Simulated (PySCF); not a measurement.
Correlation energy of Rn(3+) (radon, charge +3)

[Xe] 4f14 5d10 6s2 6p3, high-spin 4S determinant. All numbers are calculated (PySCF 2.14, a scalar-relativistic core potential, in cc-pVTZ-PP with ECP60MDF). Frozen: 5s2 5p6 5d10; 5 electrons correlated.

MP2 pair energies summed by pair of shells (mhartree):

| pair | energy | share (%) |
| --- | --- | --- |
| 6s-6p | -35.33 | 66.6 |
| 6p-6p | -12.16 | 22.9 |
| 6s-6s | -5.55 | 10.5 |

Total MP2 correlation energy: -53.03 mhartree.

Same-spin part -14.51 and opposite-spin part -38.53 mhartree; SCS-MP2 scales them by 1/3 and 6/5 to -51.07 mhartree.

```
  level  correlation energy (mhartree)
   CCSD                         -62.80
    (T)                          -1.19
CCSD(T)                         -63.99
```

Diagnostics: T1 = 0.0019, D1 = 0.0048, largest double amplitude 0.041.

Spin-orbit coupling is strong in this species (close to jj coupling), so the high-spin LS determinant is a model state, not a physical level.

Cost of the coupled-cluster step: 0.31 s of wall time on 1 thread of Neoverse-V1 (shared host), for 5 correlated electrons.

Iterations:

```
CC2 = 0
CCSD nocc = (np.int64(4), np.int64(1)), nmo = (30, 30)
frozen orbitals [[0, 1, 2, 3, 4, 5, 6, 7, 8], [0, 1, 2, 3, 4, 5, 6, 7, 8]]
max_cycle = 100
direct = 0
conv_tol = 1e-08
conv_tol_normt = 1e-06
diis_space = 8
diis_start_cycle = 0
Init t2, MP2 energy = -0.0530347674357313
Init E_corr(UCCSD) = -0.0530347674434517
cycle = 1  E_corr(UCCSD) = -0.0610222882477246  dE = -0.0079875208  norm(t1,t2) = 0.0246924
cycle = 2  E_corr(UCCSD) = -0.0624024922659148  dE = -0.00138020402  norm(t1,t2) = 0.00570825
cycle = 3  E_corr(UCCSD) = -0.0628036319306162  dE = -0.000401139665  norm(t1,t2) = 0.00164454
cycle = 4  E_corr(UCCSD) = -0.0627957717576725  dE = 7.86017294e-06  norm(t1,t2) = 0.000165951
cycle = 5  E_corr(UCCSD) = -0.0627958420470142  dE = -7.02893417e-08  norm(t1,t2) = 1.6558e-05
cycle = 6  E_corr(UCCSD) = -0.0627958244733525  dE = 1.75736617e-08  norm(t1,t2) = 1.20756e-06
cycle = 7  E_corr(UCCSD) = -0.0627958342026804  dE = -9.72932786e-09  norm(t1,t2) = 1.7536e-07
UCCSD converged
E(UCCSD) = -285.5005850605538  E_corr = -0.06279583420268035
UCCSD(T) correction = -0.00118760568906723
```

Spin-orbit coupling is strong in this species, so the high-spin LS determinant is a model state.
